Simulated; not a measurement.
Species: C2H6N, SMILES `C[N]C` (charge 0, multiplicity 2).

**Question.** Give a relaxed geometry from B3LYP-D3(BJ)/def2-TZVP.

**Answer.** One answer among several that fit: the end point of this relaxation (other conformers can exist; outside a Z-matrix the atoms follow the SMILES, hydrogens last).
Z-matrix (Å, degrees):
```
N
C 1 1.4344
H 2 1.0898 1 110.59
H 2 1.1012 3 108.72 1 -122.31
H 2 1.1012 3 108.76 4 -115.25
C 1 1.4344 2 112.07 3 179.85
H 6 1.0896 1 110.57 2 179.75
H 6 1.1011 7 108.72 1 -122.33
H 6 1.1011 7 108.75 8 -115.24
```
